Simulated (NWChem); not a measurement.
|  | SMILES | formula | geometry optimised at |
|---|---|---|---|
| A | F[Si](N)(N)O | SiN2H5OF | PBE0/def2-SVP |
| B | CO[Te]F | CH3FOTe | PBE0/def2-SVP |
| C | [NH2][GeH]([F])[F] | GeNH3F2 | PBE0/def2-SVP |
| D | C[N+]#[C-]->[Au][OH] | C2H4AuNO | PBE0/def2-SVP |

**Question.** Rank by dipole moment, lowest first, as NWChem gives it at LRC-wPBEh/def2-SVP; def2 core potentials past Kr. Flexible species stand in one conformer each, which need not be the lowest.

**Answer.** A (1.22 D), B (2.48 D), C (3.02 D), D (8.02 D)
